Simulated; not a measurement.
Starting geometry of a relaxation: ScH, multiplicity 3.

```xyz
2

Sc    -0.0364    -0.0088    -0.9960
H      0.0364     0.0088     0.9960
```
Charge 0, spin multiplicity 3.

Method: PBE0/def2-TZVP, unrestricted.

After 4 energy evaluations the energy has fallen by 1.66 kcal/mol and the intended bonds are there. The end point (C∞v): minimum.

Final geometry:
```xyz
2

Sc    -0.0337    -0.0082    -0.9229
H      0.0337     0.0082     0.9229
```

No other multiplicity that converged ends lower. At the end point <S²> = 2.00. Bonds are judged by distance (1.2 times the sum of covalent radii, 1.32 for bridging hydrogen, 1.5 where pieces are held stiffly; atoms across a flat four-ring of two O, N, S or halogen bridges, and doubly bridged s-block atoms, are not joined).
